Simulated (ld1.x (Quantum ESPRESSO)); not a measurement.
## gallium: PAW pseudisation with LDA (PZ), scalar-relativistic reference atom.

gallium, PAW, made with ld1.x (Quantum ESPRESSO) 7.5 (LDA (PZ), scalar-relativistic). Core [Ar] 3d10, reference 4s2 4p0.5 (charge +0.5). Waves: 4s (bound): rcut 1.40, rcutus 1.65 bohr; 4s channel at 1.9 Ry: rcut 1.40, rcutus 1.65 bohr; 4p (bound): rcut 1.60, rcutus 2.15 bohr; 4p channel at -0.1 Ry: rcut 1.60, rcutus 2.15 bohr; 4d channel at 0.15 Ry: rcut 1.85, rcutus 2.50 bohr; 4d channel at 1.6 Ry: rcut 1.85, rcutus 2.50 bohr. Local part: all-electron potential smoothed inside 1.25 bohr (lloc = -1). Core correction: a·sin(br)/r model core, default radius (ld1.x builds one for every PAW set, though the input has nlcc=.false.). Augmentation charge: BG, radius 1.15 bohr.

All-electron outer shells of the reference configuration (LDA (PZ), scalar-relativistic, ld1.x):

```tsv
shell	level (eV)	outermost node (bohr)	outermost maximum (bohr)
4s	-12.70	0.81	1.87
4p	-5.82	0.87	2.41
```

**Question.** Is a potential produced?

**Answer.** No. ld1.x (Quantum ESPRESSO) 7.5 stopped with "new_paw_hamiltonian: negative rho": the spherical valence density built from the smooth waves and the augmentation charge turned negative at some radius.

Timing: the run behind this lasted 0.23 s of wall time on one thread (processor not recorded).
